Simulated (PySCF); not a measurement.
Al(H)(F)2(NH3) (AlF₂H₄N), SMILES N.[F][AlH][F] (of its parts, which are bonded in the computed structure), neutral, multiplicity 1.

The structure is a stationary point at TPSSh-D3(BJ)/def2-SVP.

Computed with B3LYP/def2-TZVPD run with PySCF.

The molecule is in vacuum.

Q: Estimate the frontier levels, gap, dipole moment and polarisability. (Estimate from the structure and the level; the computed values follow.)

A: 
| Property | Result |
|---|---|
| highest occupied level | -8.40 eV |
| lowest empty level | -1.11 eV |
| orbital gap | 7.29 eV |
| dipole moment | 1.222 e·Å |
| quadrupole, principal values (traceless, Buckingham form, about the centre of nuclear charge) | -9.27, -4.15, 13.42 D·Å |
| mean static polarisability | 37.3 bohr³ (5.52 Å³) |
| polarisability, principal values | 35.5, 36.7, 39.7 bohr³ |
